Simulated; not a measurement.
Values are calculated unless marked as measured or tabulated.
Rn43+, configuration [Kr] 4d7 (the NIST ground configuration). Code: a radial shooting solver on a logarithmic mesh with Libxc functionals. Model: scalar-relativistic Kohn-Sham, PBEsol, spin-polarised, spherical densities, finite nucleus; open shells are filled with parallel spins first (spin-orbit coupling, left out, can overturn this in heavy ions); Fermi nuclear charge, rms radius 5.6915 fm.

Normalised radial functions P(r) = r R(r), r in bohr:

```
   r/bohr * 4s down (the largest magnitude, 2.03, reaches the edge; | marks zero)
 0.001198                             |   *
 0.001523                             |    *
 0.001936                             |    *
 0.002461                             |     *
 0.003129                             |      *
 0.003977                             |      *
 0.005056                             |       *
 0.006428                             |       *
 0.008171                             |      *
  0.01039                             |     *
  0.01321                             |   *
  0.01679                             |*
  0.02134                         *   |
  0.02691                     *       |
  0.03421                  *          |
  0.04349                 *           |
  0.05529                     *       |
  0.07029                             *
  0.08936                             |         *
   0.1136                             |                *
   0.1444                             |              *
   0.1836                             | *
   0.2334             *               |
   0.2967  *                          |
   0.3771    *                        |
   0.4794              *              |
   0.6095                       *     |
   0.7748                            *|
    0.985                             *
```

4s down: eigenvalue -2775.0 eV, 3 radial nodes at r = 0.0174, 0.0711, 0.188 bohr, <r> = 0.332 bohr, 90 % of the charge inside 0.470 bohr.

The calculation behind this took 0.26 s of wall time on one thread (processor not recorded).
